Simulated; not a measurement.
Np16+, 77 electrons, occupied as [Xe] 4f14 5d9 (the NIST ground configuration). All-electron calculation, non-relativistic Kohn-Sham, TPSS, spin-polarised, spherical densities, point nucleus; open shells are filled with parallel spins first (spin-orbit coupling, left out, can overturn this in heavy ions); meta-GGA in the generalised Kohn-Sham scheme; relativity is left out, which matters for an element this heavy. Program: a radial shooting solver on a logarithmic mesh with Libxc functionals.

Normalised radial functions P(r) = r R(r), r in bohr:

r	5p up
0.001384	0.0038
0.001572	0.0048
0.001802	0.0063
0.002064	0.0081
0.002365	0.0105
0.002709	0.0136
0.003079	0.0172
0.003528	0.0221
0.004042	0.0283
0.00463	0.0362
0.005263	0.0453
0.006029	0.0574
0.006908	0.0722
0.007914	0.0903
0.009067	0.1121
0.01031	0.1363
0.01181	0.1662
0.01353	0.2003
0.0155	0.2380
0.01775	0.2784
0.02018	0.3170
0.02312	0.3557
0.02649	0.3878
0.03035	0.4078
0.03477	0.4088
0.03951	0.3861
0.04527	0.3302
0.05186	0.2371
0.05942	0.1064
0.06808	-0.0554
0.07737	-0.2225
0.08864	-0.3923
0.1016	-0.5220
0.1164	-0.5758
0.1333	-0.5233
0.1515	-0.3646
0.1736	-0.0925
0.1989	0.2412
0.2278	0.5615
0.261	0.7788
0.2967	0.8189
0.3399	0.6482
0.3894	0.2740
0.4461	-0.2294
0.5071	-0.7199
0.5809	-1.1449
0.6656	-1.3808
0.7625	-1.3923
0.8736	-1.2125
0.9929	-0.9416
1.138	-0.6300
1.303	-0.3644
1.493	-0.1809
1.711	-0.0757
1.944	-0.0279
2.228	-0.0078
2.552	-0.0017

5p up: eigenvalue -470.89 eV, 3 radial nodes at r = 0.0651, 0.181, 0.420 bohr, <r> = 0.750 bohr, 90 % of the charge inside 1.06 bohr.

The run behind this took 0.23 s of wall time on one thread (processor not recorded).
